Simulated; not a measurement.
The same redistribution along the group Mg, Zn, Cd.

Isolated molecules relaxed with PBE0-D4/def2-TZVP; ΔE leaves out vibrations. CCSD(T)/CBS is the MP2 limit (def2-TZVPP, def2-QZVPP) plus CCSD(T) − MP2 in def2-TZVPP, frozen cores. DFT in def2-TZVPP. def2 core potentials past Kr. For Cd, Mg outer-core shells are correlated without core-valence functions, which leaves a few kJ/mol of doubt a bond. Scalar relativity is left out up to krypton. One conformer a species, not always the lowest.

```tsv
reaction	PBE-D4 (kcal/mol)	CCSD(T)/def2-SVP (kcal/mol)	RPA@PBE/def2-TZVPP (kcal/mol)	CCSD(T)/CBS(def2) (kcal/mol)
`C[CH2][Mg][Cl]` + `F[Si]O[SiH3]` → `[F][Mg][Cl]` + `CC[Si]O[SiH3]`	1.7	-3.9	3.7	1.4
`C[CH2][Zn][Cl]` + `F[Si]O[SiH3]` → `[F][Zn][Cl]` + `CC[Si]O[SiH3]`	31.4	28.1	31.2	29.5
`C[CH2][Cd][Cl]` + `F[Si]O[SiH3]` → `[F][Cd][Cl]` + `CC[Si]O[SiH3]`	37.6	36.9	39.7	38.0
```

Largest T1 diagnostic: 0.016, for `[F][Zn][Cl]`.

Wall-clock times of runs on species here: PBE0-D4/def2-TZVP vibrational analysis (8 runs), 5.5 s to 2.3 min each. They ran on 2 to 4 threads of Arm Neoverse V1 or Arm Neoverse V2 (where recorded). Some shared hosts; development build.
